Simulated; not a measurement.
A set of 12 reactions (ligand exchange), with CCSD(T)/CBS values in kJ/mol:

| reaction | ΔE |
| --- | --- |
| `F[SiH2][SiH]1C[SiH2]1` + PH₃ → `F[SiH2]P` + `C1[SiH2][SiH2]1` | -10.5 |
| `O[SiH2]O[SiH2]F` + `C=C[SiH2]O` → `C=C[SiH2]O[SiH2]F` + `O[SiH2]O` | -4.2 |
| `O[SiH2]O[SiH2]F` + `PS` → `O[SiH2]PS` + `O[SiH2]F` | 103.8 |
| `B[CH](Cl)[Zn][F]` + `OC[SiH2]Br` → `BOC[SiH2]Br` + `[F][Zn][CH2]Cl` | -101.2 |
| `B[CH](B)[AlH2]` + `C[SiH](F)P` → `BP[SiH](C)F` + `B[CH2][AlH2]` | 15.0 |
| `[BH2][GaH][F]` + HCl → `BCl` + `[F][GaH2]` | -106.1 |
| `C#C[NH][SnH3]` + H₂S → `[SH][SnH3]` + `C#CN` | -51.7 |
| `BO[SiH](O)[SiH3]` + `C=CCN[SiH3]` → `BN([SiH3])CC=C` + `O[SiH](O)[SiH3]` | -10.2 |
| `BOC(=C)[SiH3]` + `[OH][GeH3]` → `[SiH3][O][GeH3]` + `BOC=C` | -110.0 |
| `BN([SiH3])CC` + `NB(O)Cl` → `NB(Cl)O[SiH3]` + `BNCC` | -46.6 |
| `[AlH2][SiH2][ZnH]` + `NCF` → `FC[NH][ZnH]` + `[AlH2][SiH3]` | 16.2 |
| `[CH3][AlH][OH]` + `N=C=O` → `[CH3][AlH][N]=C=O` + H₂O | -12.7 |

Isolated molecules relaxed with PBE0-D4/def2-TZVP; ΔE leaves out vibrations. CCSD(T)/CBS adds triple-zeta CCSD(T) − MP2 to the extrapolated MP2 energy (def2 sets, frozen cores). This one scheme is used for every species. DFT in def2-TZVPP. B3LYP here is the variant with VWN-RPA as its local correlation; programs differ in this. Elements past krypton have def2 core potentials. For Br, Ga, Ge, Sn outer-core shells are correlated without core-valence functions, which leaves a few kJ/mol of doubt a bond. Scalar relativity is left out up to krypton. Each species was taken in one conformer, which may not be the lowest. Close contacts that the SMILES don't draw, and that count in the energies: H···Al 2.01 Å in `B[CH](B)[AlH2]`.

Give the mean, mean absolute and largest difference (level minus CCSD(T)/CBS, kJ/mol) for: r2SCAN-D4, PBE0-D4, B3LYP-D4, ωB97M-V, B2PLYP, r2SCAN, B3LYP, HF/def2-TZVPP, MP2/def2-TZVPP, SCS-MP2/def2-TZVPP, CCSD/def2-TZVPP, CCSD(T)/def2-TZVPP, HF/def2-QZVPP, HF/CBS(def2). (Best estimate.)

The calculation gave: 
```csv
level,mean,mean absolute,largest
r2SCAN-D4,0.8,4.0,-7.4
PBE0-D4,1.3,5.5,-14.9
B3LYP-D4,-1.0,3.3,-7.6
ωB97M-V,0.3,2.6,-7.0
B2PLYP,-1.8,4.5,-7.9
r2SCAN,0.7,4.1,-7.6
B3LYP,-1.7,5.8,-10.5
HF/def2-TZVPP,-5.7,15.3,32.4
MP2/def2-TZVPP,-1.4,2.9,-10.1
SCS-MP2/def2-TZVPP,-1.7,4.5,-10.5
CCSD/def2-TZVPP,-0.4,3.0,8.5
CCSD(T)/def2-TZVPP,0.3,1.6,3.7
HF/def2-QZVPP,-5.8,16.0,35.3
HF/CBS(def2),-5.8,16.1,35.7
```

The largest T1 diagnostic in the set is 0.018, for `N=C=O` (customary mark 0.02).

CCSD(T)/CBS is a level of theory with its own doubt, and the functionals carry their triple-zeta basis error, so these figures describe this set and don't rank the functionals.

Wall times of runs on species here (2 to 16 atoms): PBE0-D4/def2-TZVPP single point (47 runs), 0.2 to 7 s each on 2 to 4 threads, plus one NVIDIA H100 GPU for one of the runs; B97M-V/def2-TZVPP single point (41 runs), 0.55 to 22 s each on 2 to 4 threads, plus one NVIDIA H100 GPU for one of the runs; PBE0-D4/def2-TZVP relaxation (47 runs), 0.6 s to 2.5 min each on 2 to 4 threads, plus one NVIDIA H100 GPU for 2 of the runs; PBE0-D4/def2-TZVP vibrational analysis (41 runs), 0.8 s to 7.2 min each on 2 to 4 threads, plus one NVIDIA H100 GPU for 2 of the runs. They ran on various AMD EPYC, Arm Neoverse and Intel Xeon processors (where recorded). Some hosts and some GPUs were shared with other jobs. The program was a development build.
